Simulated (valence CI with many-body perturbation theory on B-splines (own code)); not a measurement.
# E1 transitions of Rn55+

Method: configuration interaction combined with many-body perturbation theory (CI+MBPT): three valence electrons over a frozen Dirac-Fock core [Ar] 3d10, radial functions for each j: 11 s, 11 p, 10 d, 8 f, 5 g, 2 h, with the one-electron correlation potential Σ1, the two-electron term Σ2, the three-electron term Σ3, Breit, model QED; selected CI, second order for the rest, scaled by the run's own slope (own B-spline code, finite nucleus).

No measured spectrum was set against this ion. As an estimate, large intervals hold to a few tenths of a per cent, small ones and those within an open d or f shell to about a per cent.

Lines 51 to 100 of 564 in falling wavelength, among levels below 1278.8 eV, chosen from the strongest by gf and those to the six lowest levels. Wavelengths and rates use the calculated energies. Electric multipoles are in the length gauge with retardation, E1 and E2 with the static RPA response of the core. Weak lines are less certain than strong ones. Lines between different terms over intervals too small for the method are left out, as are lines whose strength nearly cancels. The highest levels of a list are the least certain.

Levels are named by their leading jj configuration (3d3/2^4 stands for four electrons in 3d with j = 3/2), which in mixed levels can hold well under half, so a name can repeat and another be missing. Letters in brackets count levels of one name in rising energy.

```
λ vac (nm)                          Upper                          Lower   A (s⁻¹)  log gf  Branch %
     8.838          (4p1/2^2 4f5/2) J=5/2         (4s 4p1/2 4f5/2) J=7/2  8.08e+10   -0.25      11.8
     8.827  (4p1/2 4p3/2 4f7/2) J=5/2 [a]     (4s 4p3/2 4f7/2) J=7/2 [a]  3.75e+10   -0.58       2.1
     8.703  (4p1/2 4p3/2 4d5/2) J=7/2 [a]         (4s 4p3/2 4d5/2) J=9/2  6.60e+10   -0.22       4.0
     8.697     (4p1/2 4p3/2 4f7/2) J=11/2        (4s 4p3/2 4f7/2) J=11/2  3.98e+10   -0.27       3.2
     8.667          (4p1/2 4p3/2^2) J=3/2             (4s 4p3/2^2) J=5/2  6.79e+10   -0.51       2.1
     8.652  (4p1/2 4p3/2 4d5/2) J=5/2 [b]     (4s 4p3/2 4d5/2) J=7/2 [a]  3.67e+10   -0.61       1.4
     8.643          (4p1/2^2 4p3/2) J=3/2         (4s 4p1/2 4p3/2) J=5/2  9.46e+10   -0.37       9.2
     8.580          (4p1/2 4p3/2^2) J=5/2             (4s 4p3/2^2) J=5/2  4.26e+10   -0.55       2.0
     8.498  (4p1/2 4d3/2 4d5/2) J=5/2 [b]     (4s 4d3/2 4d5/2) J=7/2 [a]  3.31e+10   -0.67       1.0
     8.459      (4p1/2 4p3/2 4d5/2) J=9/2         (4s 4p3/2 4d5/2) J=9/2  4.22e+10   -0.34       4.0
     8.415  (4p1/2 4p3/2 4d3/2) J=5/2 [b]         (4s 4p3/2 4d3/2) J=7/2  7.29e+10   -0.33       1.6
     8.039          (4p1/2^2 4p3/2) J=3/2     (4s 4p1/2 4p3/2) J=3/2 [a]  2.44e+10   -1.02       2.4
     7.299     (4s 4p1/2 4d3/2) J=3/2 [a]     (4s 4p1/2 4p3/2) J=3/2 [b]  2.68e+10   -1.07      20.6
     6.897         (4s 4p1/2 4d3/2) J=5/2     (4s 4p1/2 4p3/2) J=3/2 [b]  4.59e+09   -1.71       7.2
     6.720     (4s 4p1/2 4d3/2) J=3/2 [a]         (4s 4p1/2 4p3/2) J=5/2  8.97e+09   -1.61       6.9
     6.448      (4p1/2 4d3/2 4d5/2) J=9/2      (4p1/2 4p3/2 4d5/2) J=9/2  6.22e+10   -0.41      15.4
     6.378         (4s 4p1/2 4d3/2) J=5/2         (4s 4p1/2 4p3/2) J=5/2  3.79e+10   -0.86      59.6
     6.349     (4s 4p1/2 4d3/2) J=3/2 [a]     (4s 4p1/2 4p3/2) J=3/2 [a]  1.00e+10   -1.62       7.7
     6.330         (4s 4p1/2 4d3/2) J=1/2     (4s 4p1/2 4p3/2) J=3/2 [b]  3.99e+09   -2.32       0.1
     6.252     (4s 4p1/2 4d3/2) J=3/2 [b]     (4s 4p1/2 4p3/2) J=3/2 [b]  1.17e+10   -1.56       0.3
     6.043         (4s 4p1/2 4d3/2) J=5/2     (4s 4p1/2 4p3/2) J=3/2 [a]  1.77e+09   -2.24       2.8
     6.038             (4s^2 4d3/2) J=3/2             (4s^2 4p3/2) J=3/2  1.72e+10   -1.42       0.5
     5.822     (4s 4p1/2 4d3/2) J=3/2 [b]         (4s 4p1/2 4p3/2) J=5/2  1.52e+09   -2.51       0.0
     5.729         (4s 4p3/2 4f7/2) J=3/2         (4s 4p3/2 4d5/2) J=1/2  1.10e+11   -0.67      11.0
     5.714     (4s 4p3/2 4f7/2) J=7/2 [a]     (4s 4p3/2 4d5/2) J=7/2 [a]  6.87e+10   -0.57      14.3
     5.697     (4s 4d3/2 4f7/2) J=7/2 [b]     (4s 4d3/2 4d5/2) J=5/2 [c]  6.96e+10   -0.57       2.1
     5.643     (4s 4p3/2 4f7/2) J=5/2 [a]     (4s 4p3/2 4d5/2) J=3/2 [a]  7.96e+10   -0.64       5.5
     5.622         (4s 4d3/2 4f7/2) J=3/2         (4s 4d3/2 4d5/2) J=1/2  1.73e+11   -0.48       5.2
     5.603         (4s 4p1/2 4d3/2) J=1/2     (4s 4p1/2 4p3/2) J=3/2 [a]  1.21e+10   -1.95       0.3
     5.592     (4s 4d3/2 4f7/2) J=7/2 [b]     (4s 4d3/2 4d5/2) J=5/2 [b]  7.33e+10   -0.56       2.2
     5.583         (4s 4p1/2 4f7/2) J=5/2         (4s 4p1/2 4d5/2) J=3/2  3.10e+11   -0.06      69.2
     5.570     (4s 4p1/2 4f7/2) J=7/2 [b]     (4s 4p1/2 4d5/2) J=5/2 [b]  2.41e+11   -0.05      71.8
     5.542     (4s 4p1/2 4d3/2) J=3/2 [b]     (4s 4p1/2 4p3/2) J=3/2 [a]  2.80e+10   -1.29       0.7
     5.531     (4s 4p3/2 4f7/2) J=7/2 [a]     (4s 4p3/2 4d5/2) J=5/2 [a]  1.64e+11   -0.22      34.1
     5.501             (4s^2 4f7/2) J=7/2             (4s^2 4d5/2) J=5/2  3.04e+11    0.04      96.0
     5.495     (4s 4d3/2 4f7/2) J=7/2 [b]     (4s 4d3/2 4d5/2) J=7/2 [b]  6.83e+10   -0.61       2.1
     5.492     (4s 4p1/2 4d5/2) J=5/2 [a]     (4s 4p1/2 4p3/2) J=3/2 [b]  6.88e+09   -1.73       1.1
     5.478     (4s 4d3/2 4d5/2) J=7/2 [b]     (4s 4p3/2 4d3/2) J=5/2 [b]  7.84e+10   -0.55       3.0
     5.477     (4s 4p3/2 4f7/2) J=7/2 [b]     (4s 4p3/2 4d5/2) J=7/2 [b]  6.35e+10   -0.64       2.9
     5.476          (4p1/2^2 4f7/2) J=7/2          (4p1/2^2 4d5/2) J=5/2  2.50e+11   -0.05      56.4
     5.475     (4s 4p1/2 4f7/2) J=7/2 [a]     (4s 4p1/2 4d5/2) J=5/2 [a]  2.89e+11    0.02      96.2
     5.470         (4s 4p3/2 4f5/2) J=5/2     (4s 4p3/2 4d5/2) J=3/2 [a]  1.09e+11   -0.53       5.9
     5.464     (4s 4d3/2 4f7/2) J=7/2 [a]     (4s 4d3/2 4d5/2) J=5/2 [a]  1.82e+11   -0.19       6.7
     5.459     (4s 4d3/2 4f7/2) J=5/2 [a]         (4s 4d3/2 4d5/2) J=3/2  2.32e+11   -0.21       8.1
     5.458         (4s 4p1/2 4f7/2) J=9/2         (4s 4p1/2 4d5/2) J=7/2  2.41e+11    0.03      87.1
     5.454     (4s 4p3/2 4f7/2) J=5/2 [a]     (4s 4p3/2 4d5/2) J=5/2 [a]  8.48e+10   -0.64       5.9
     5.454  (4p1/2 4p3/2 4f7/2) J=7/2 [b]  (4p1/2 4p3/2 4d5/2) J=5/2 [a]  1.78e+11   -0.20      11.9
     5.452     (4s 4p3/2 4f7/2) J=9/2 [b]     (4s 4p3/2 4d5/2) J=7/2 [b]  1.31e+11   -0.24       6.3
     5.447     (4s 4d3/2 4f7/2) J=9/2 [b]     (4s 4d3/2 4d5/2) J=7/2 [b]  1.97e+11   -0.06       7.7
     5.447     (4s 4d3/2 4f7/2) J=5/2 [b]     (4s 4p3/2 4f5/2) J=3/2 [a]  1.32e+11   -0.45       4.0
```

(1) How does gf follow from A for the line at 5.583 nm?

Results:

(1) gf = 1.4992 × (2J+1)_upper × A / σ², with σ = 1791311 cm⁻¹ and 2J+1 = 6: gf = 0.869.

The calculation behind this took 98 s of wall time on one thread of Arm Neoverse V1. The host was shared with other jobs, which can slow a run.
